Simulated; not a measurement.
Results of a calculation; reference values are marked as such.
Species: the europium ion Eu3+. Configuration: [Kr] 4d10 4f6 5s2 5p5.75 5d0.25 (fractional occupations, a model configuration).

Level of theory: Dirac Kohn-Sham, LDA (Slater exchange, Perdew-Wang correlation), spin-unpolarised, spherical densities, finite nucleus; open shells are shared between the two j in proportion to 2j + 1; Fermi nuclear charge, rms radius 5.1115 fm (a radial shooting solver on a logarithmic mesh with Libxc functionals).

Energy parts (eV):
part                      energy
total                 -295031.23
kinetic                320679.96
electron-nucleus      -722246.80
Hartree                112921.32
exchange-correlation    -6385.70

Orbitals (lengths in bohr, moments of r in powers of bohr; r(max) is where P^2 peaks):
\begin{tabular}{lrrrrr}
orbital & occ. & eigenvalue (eV) & <1/r> & r(max) & <r^4> \\ \hline
1s1/2 & 2 & -48299.23 & 70.16 & 0.01421 & 1.229e-06 \\
2s1/2 & 2 & -7956.161 & 16.71 & 0.08079 & 0.0001959 \\
2p1/2 & 2 & -7553.346 & 16.70 & 0.06108 & 0.0001214 \\
2p3/2 & 4 & -6906.145 & 14.82 & 0.06682 & 0.0001579 \\
3s1/2 & 2 & -1776.274 & 6.078 & 0.2293 & 0.007681 \\
3p1/2 & 2 & -1601.755 & 5.998 & 0.2163 & 0.006999 \\
3p3/2 & 4 & -1469.903 & 5.523 & 0.2285 & 0.008525 \\
3d3/2 & 4 & -1166.474 & 5.401 & 0.1817 & 0.006217 \\
3d5/2 & 6 & -1137.759 & 5.283 & 0.1851 & 0.006609 \\
4s1/2 & 2 & -378.2769 & 2.544 & 0.5276 & 0.1902 \\
4p1/2 & 2 & -310.8090 & 2.439 & 0.5323 & 0.2172 \\
4p3/2 & 4 & -281.4261 & 2.277 & 0.5585 & 0.2644 \\
4d3/2 & 4 & -170.0157 & 2.060 & 0.5676 & 0.3813 \\
4d5/2 & 6 & -164.7216 & 2.020 & 0.5761 & 0.4063 \\
4f5/2 & 2.57143 & -34.4478 & 1.498 & 0.5817 & 2.377 \\
4f7/2 & 3.42857 & -33.7635 & 1.482 & 0.5866 & 2.509 \\
5s1/2 & 2 & -73.5868 & 0.9918 & 1.217 & 6.072 \\
5p1/2 & 1.91667 & -54.6349 & 0.8837 & 1.322 & 9.583 \\
5p3/2 & 3.83333 & -50.3305 & 0.8286 & 1.395 & 11.88 \\
5d3/2 & 0.1 & -25.3582 & 0.5964 & 1.808 & 44.46 \\
5d5/2 & 0.15 & -24.9230 & 0.5861 & 1.839 & 47.16 \\
6s1/2 & 0 & -22.4961 & 0.4150 & 2.883 & 163.0 \\
6p1/2 & 0 & -17.6809 & 0.3624 & 3.297 & 285.6 \\
6p3/2 & 0 & -16.8641 & 0.3471 & 3.451 & 336.0 \\
\end{tabular}

The highest occupied level is 5d5/2 at -24.923 eV. The density falls to 0.001 e/bohr^3 at r = 3.34 bohr.

Run on one thread of a shared host, so times are rough (Arm Neoverse N1): 0.23 s of CPU time, 0.23 s wall, 15 iterations on 2259 mesh points.
